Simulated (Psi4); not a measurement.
C$_{2}$H$_{2}$BF, singlet, geometry from GFN2-xTB.

The Psi4 input:
```
memory 2 GB

molecule mol {
0 1
  B    -0.798247   -0.339006   -0.118374
  C     0.633851    0.020676   -0.448895
  C     1.773370    0.304217   -0.717696
  H     2.768287    0.550122   -0.956002
  F    -1.302444    0.013578    1.044866
  H    -1.498389   -0.926649   -0.856375
}

set basis cc-pvdz
set reference rhf
set freeze_core true

energy('dlpno-mp2')
print_variables()
```

Question: What does this run give for the MP2 correlation energy, nuclear repulsion energy, number of basis functions, total energy?

Answer: 
- MP2 correlation energy: -0.5107 Eh
- nuclear repulsion energy: 82.9843 Eh
- number of basis functions: 66
- total energy: -201.5385 Eh
